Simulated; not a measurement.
Fr+, 86 electrons, occupied as [Rn].

Calculated with a radial shooting solver on a logarithmic mesh with Libxc functionals: Dirac Kohn-Sham, HCTH/407, spin-unpolarised, spherical densities, finite nucleus; Fermi nuclear charge, rms radius 5.6951 fm.

Energy parts (eV):
part                       energy
total                  -662088.80
kinetic                 788015.68
electron-nucleus      -1688815.73
Hartree                 250853.55
exchange-correlation    -12142.29

Orbitals (lengths in bohr, moments of r in powers of bohr; <r^-3> diverges for s and p1/2; r(max) is where P^2 peaks):
| orbital | occ. | eigenvalue (eV) | r(max) | <r> | <r^-3> |
|---|---|---|---|---|---|
| 1s1/2 | 2 | -101083.1 | 0.008958 | 0.01481 | - |
| 2s1/2 | 2 | -18493.67 | 0.05279 | 0.06150 | - |
| 2p1/2 | 2 | -17817.32 | 0.03815 | 0.05011 | - |
| 2p3/2 | 4 | -14909.12 | 0.04646 | 0.05966 | 28880 |
| 3s1/2 | 2 | -4568.512 | 0.1486 | 0.1599 | - |
| 3p1/2 | 2 | -4258.149 | 0.1379 | 0.1506 | - |
| 3p3/2 | 4 | -3597.870 | 0.1546 | 0.1679 | 6994 |
| 3d3/2 | 4 | -3090.849 | 0.1194 | 0.1452 | 1238 |
| 3d5/2 | 6 | -2952.979 | 0.1238 | 0.1504 | 982.5 |
| 4s1/2 | 2 | -1110.455 | 0.3321 | 0.3499 | - |
| 4p1/2 | 2 | -972.4483 | 0.3286 | 0.3493 | - |
| 4p3/2 | 4 | -805.0840 | 0.3616 | 0.3847 | 1786 |
| 4d3/2 | 4 | -580.8413 | 0.3505 | 0.3844 | 292.3 |
| 4d5/2 | 6 | -549.6266 | 0.3603 | 0.3954 | 226.1 |
| 4f5/2 | 6 | -255.8940 | 0.3114 | 0.3934 | 53.25 |
| 4f7/2 | 8 | -248.2161 | 0.3158 | 0.3990 | 50.16 |
| 5s1/2 | 2 | -227.2723 | 0.7045 | 0.7497 | - |
| 5p1/2 | 2 | -176.3758 | 0.7302 | 0.7876 | - |
| 5p3/2 | 4 | -140.3549 | 0.8032 | 0.8700 | 381.4 |
| 5d3/2 | 4 | -66.5757 | 0.8906 | 1.012 | 48.04 |
| 5d5/2 | 6 | -61.5472 | 0.9164 | 1.045 | 36.52 |
| 6s1/2 | 2 | -33.8440 | 1.579 | 1.757 | - |
| 6p1/2 | 2 | -21.0568 | 1.770 | 2.032 | - |
| 6p3/2 | 4 | -16.3584 | 1.994 | 2.312 | 47.46 |

The highest occupied level is 6p3/2 at -16.358 eV. The electron density at the nucleus is 4.083e+06 e/bohr^3. For comparison, the ionisation energy in NIST's Atomic Spectra Database is 22 eV (semi-empirical). In exact Kohn-Sham theory the highest level is minus the ionisation energy, but local and semilocal functionals leave it too shallow, through self-interaction and a potential that decays too fast; potentials with the right tail come closer. The density falls to 0.001 e/bohr^3 at r = 4.21 bohr. Summed over all electrons, <r^2> = 64.84 bohr^2, which gives a Langevin (diamagnetic) susceptibility term of -51.4 x 10^-6 cm^3/mol.

Run time: the run behind this took 0.17 s on one thread (processor not recorded).
